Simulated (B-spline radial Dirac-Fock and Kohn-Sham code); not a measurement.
## Elastic scattering of 3.05 keV electrons by neutral moscovium

Method: relativistic (Dirac) partial waves in the static field of the Dirac-Fock atom with Furness-McCarthy exchange, without polarisation or absorption potentials. Computed with a B-spline atomic structure program.

```
θ (°)  dσ/dΩ (a₀²/sr)  Sherman function
    0             359             0.000
  0.5             349             0.000
    1             321             0.000
    2             239             0.000
    4             103             0.000
    8            19.7            -0.002
   12            5.93            -0.007
   16            2.69            -0.008
   24           0.939             0.028
   32           0.446             0.059
   45           0.166            -0.116
   60           0.104            -0.064
   75          0.0726             0.330
   90          0.0193             0.079
  105          0.0493            -0.385
  120          0.0939            -0.017
  135          0.0252             0.356
  150          0.0434            -0.278
  165           0.320            -0.076
  180           0.514             0.000
```

The total elastic cross section is 7.97 a₀², the first transport cross section 1.09 a₀² and the second, weighted with (3/2) sin²θ, 1.17 a₀². The mean deflection is ⟨1 − cos θ⟩ = 0.136, and 5.6 % of the collisions scatter beyond 90°.

On this grid of angles the cross section has minima near 90°, 135°.
